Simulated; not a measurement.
Kr XXV, configuration [Ne] 3s2 (the NIST ground configuration). All-electron calculation, scalar-relativistic Kohn-Sham, LDA (Slater exchange, VWN5 correlation), spin-unpolarised, spherical densities, finite nucleus; Fermi nuclear charge, rms radius 4.1884 fm. Program: a radial shooting solver on a logarithmic mesh with Libxc functionals.

Local quantities along the radius. ELF = 1/(1 + alpha^2) is the electron localisation function; alpha = (tau - tau_W)/tau_unif compares the Pauli kinetic energy density with that of the uniform gas; r v_xc is r times the local exchange-correlation potential (hartree bohr); s = |grad rho|/(2 (3 pi^2)^(1/3) rho^(4/3)) is the reduced gradient; -r V(r) is the screened charge that the Kohn-Sham potential presents (atomic units). tau is taken from the large components.

| r (bohr) | ELF | alpha | r v_xc | s | -r V(r) |
|---|---|---|---|---|---|
| 0.001395 | 1.000 | 0.01716 | -0.04597 | 0.5939 | 35.84 |
| 0.001731 | 1.000 | 0.01713 | -0.05631 | 0.5539 | 35.80 |
| 0.002165 | 1.000 | 0.01734 | -0.06936 | 0.5222 | 35.76 |
| 0.002688 | 1.000 | 0.01784 | -0.08458 | 0.4995 | 35.70 |
| 0.003362 | 1.000 | 0.01872 | -0.1036 | 0.4831 | 35.62 |
| 0.004173 | 1.000 | 0.02002 | -0.1255 | 0.4734 | 35.52 |
| 0.005221 | 1.000 | 0.02201 | -0.1523 | 0.4694 | 35.40 |
| 0.006479 | 0.999 | 0.02482 | -0.1825 | 0.4711 | 35.26 |
| 0.008106 | 0.999 | 0.02914 | -0.2185 | 0.4791 | 35.07 |
| 0.01006 | 0.999 | 0.03546 | -0.2575 | 0.4934 | 34.85 |
| 0.01259 | 0.998 | 0.04584 | -0.3018 | 0.5161 | 34.58 |
| 0.01562 | 0.996 | 0.06247 | -0.3468 | 0.5472 | 34.25 |
| 0.01954 | 0.991 | 0.09306 | -0.3937 | 0.5909 | 33.85 |
| 0.02426 | 0.978 | 0.1492 | -0.4359 | 0.6454 | 33.40 |
| 0.03035 | 0.933 | 0.2681 | -0.4729 | 0.7123 | 32.85 |
| 0.03766 | 0.794 | 0.5097 | -0.4998 | 0.7709 | 32.25 |
| 0.04712 | 0.506 | 0.9887 | -0.5208 | 0.7738 | 31.55 |
| 0.05848 | 0.298 | 1.533 | -0.5458 | 0.6437 | 30.80 |
| 0.07316 | 0.302 | 1.520 | -0.5960 | 0.4112 | 29.96 |
| 0.0908 | 0.507 | 0.9861 | -0.6739 | 0.2915 | 29.11 |
| 0.1136 | 0.753 | 0.5728 | -0.7641 | 0.3327 | 28.22 |
| 0.141 | 0.856 | 0.4100 | -0.8264 | 0.4687 | 27.39 |
| 0.1764 | 0.855 | 0.4121 | -0.8340 | 0.6903 | 26.62 |
| 0.2189 | 0.667 | 0.7069 | -0.7745 | 0.9945 | 26.00 |
| 0.2739 | 0.189 | 2.073 | -0.6750 | 1.218 | 25.47 |
| 0.3399 | 0.111 | 2.825 | -0.6265 | 0.8692 | 25.11 |
| 0.4252 | 0.565 | 0.8783 | -0.6378 | 0.8008 | 24.88 |
| 0.5278 | 0.964 | 0.1928 | -0.6069 | 1.385 | 24.69 |
| 0.6603 | 0.998 | 0.04736 | -0.4888 | 2.759 | 24.51 |
| 0.8195 | 1.000 | 0.01537 | -0.3272 | 6.117 | 24.33 |
| 1.025 | 1.000 | 0.005952 | -0.1718 | 17.36 | 24.17 |
| 1.272 | 1.000 | 0.002898 | -0.07078 | 62.91 | 24.07 |

On this mesh the ELF has minima near r = 0.065, 0.31 bohr, which separate the shells, and maxima near 0.16 (0.87).

The calculation behind this took 7 s (wall time) on one thread (processor not recorded).
